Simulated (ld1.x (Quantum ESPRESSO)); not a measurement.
Building the ultrasoft potential for Cu (Z = 29) (BP86, scalar-relativistic).

Cu, ultrasoft, made with ld1.x (Quantum ESPRESSO) 7.5 (BP86, scalar-relativistic). Core [Ne], reference 3s2 3p6 3d10 4s1 4p0. Waves: 3s (bound): rcut 1.35, rcutus 1.50 bohr; 4s (bound): rcut 1.35, rcutus 1.50 bohr; 3p (bound): rcut 1.10, rcutus 1.15 bohr; 4p (bound, empty): rcut 1.10, rcutus 1.15 bohr; 3d (bound): rcut 0.70, rcutus 0.75 bohr; 3d channel at 0.75 Ry: rcut 0.70, rcutus 0.75 bohr. Local part: all-electron potential smoothed inside 0.65 bohr (lloc = -1). Core correction: Bessel-smoothed model core inside 0.65 bohr. Augmentation charge: PSQ, inside the norm-conserving radii.

Is the overlap operator S = 1 + Σ q|β⟩⟨β| positive definite (Bessel basis up to 400 Ry)?

No: its lowest eigenvalue is -0.293, in the p channel, so the generalised eigenproblem breaks down once the basis is large enough.

Tests: 3s2 3p6 3d10 4s0 4p0; 3s2 3p6 3d9 4s0 4p0; 3s2 3p6 3d8 4s0 4p0; 3s2 3p6 3d10 4s0.5 4p0; 3s2 3p6 3d10 4s0 4p1; 3s2 3p6 3d9 4s1 4p1; 3s2 3p6 3d9 4s1 4p0. Which has the largest error in its energy relative to the reference configuration, and how large is it?

3s2 3p6 3d8 4s0 4p0, with -218 meV (all-electron minus pseudo) on +68.83 eV.

The ghost test of this file was not conclusive. Its overlap operator is not positive definite in a basis up to 400 Ry (lowest eigenvalue s -0.28, p -0.29), so the file is unfit for use: the generalised eigenproblem breaks down once the basis is large enough, and its test numbers describe a broken file.

Time and hardware: the calculation behind this needed 2.3 s of wall time on one thread (processor not recorded).
